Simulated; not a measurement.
All-electron atom: Cm IV in [Rn] 5f5 7s1 7p1 (not the ground configuration).

Calculated with a radial shooting solver on a logarithmic mesh with Libxc functionals: scalar-relativistic Kohn-Sham, PBE, spin-polarised, spherical densities, point nucleus; open shells are filled with parallel spins first (spin-orbit coupling, left out, can overturn this in heavy ions).

Energy parts (eV):
| part | energy |
|---|---|
| total | -849628.81 |
| kinetic | 1020816.65 |
| electron-nucleus | -2166608.35 |
| Hartree | 310002.02 |
| exchange-correlation | -13839.14 |

Orbitals (lengths in bohr, moments of r in powers of bohr):
orbital  occ.  eigenvalue (eV)      <r>
1s up       1        -129026.5  0.01278
1s down     1        -129026.4  0.01278
2s up       1        -24561.31  0.05363
2s down     1        -24561.28  0.05363
2p up       3        -20065.69  0.05065
2p down     3        -20065.65  0.05065
3s up       1        -6320.390   0.1385
3s down     1        -6319.698   0.1385
3p up       3        -5086.321   0.1439
3p down     3        -5085.590   0.1439
3d up       5        -4092.070   0.1312
3d down     5        -4091.495   0.1312
4s up       1        -1684.222   0.2986
4s down     1        -1683.767   0.2986
4p up       3        -1282.143   0.3237
4p down     3        -1281.762   0.3237
4d up       5        -904.0462   0.3351
4d down     5        -903.6212   0.3350
4f up       7        -512.3265   0.3274
4f down     7        -511.6533   0.3274
5s up       1        -416.6211   0.6128
5s down     1        -414.4238   0.6114
5p up       3        -289.7758   0.6916
5p down     3        -286.9283   0.6897
5d up       5        -162.9787   0.7999
5d down     5        -159.5751   0.7978
6s up       1         -94.0080    1.302
6s down     1         -90.8382    1.311
6p up       3         -61.0427    1.570
6p down     3         -58.5766    1.584
5f up       5         -46.1693    1.109
5f down     0         -42.6725    1.121
7s up       1         -28.6837    2.870
7s down     0         -26.6817    2.858
7p up       1         -20.8990    3.492

The highest occupied level is 7p up at -20.899 eV. The configuration is held as typed, so some empty levels lie below it. Spin moment in Bohr magnetons: 7. The density falls to 0.001 e/bohr^3 at r = 4.57 bohr.

Cost: the calculation behind this needed 0.49 s of wall time on one thread (processor not recorded).
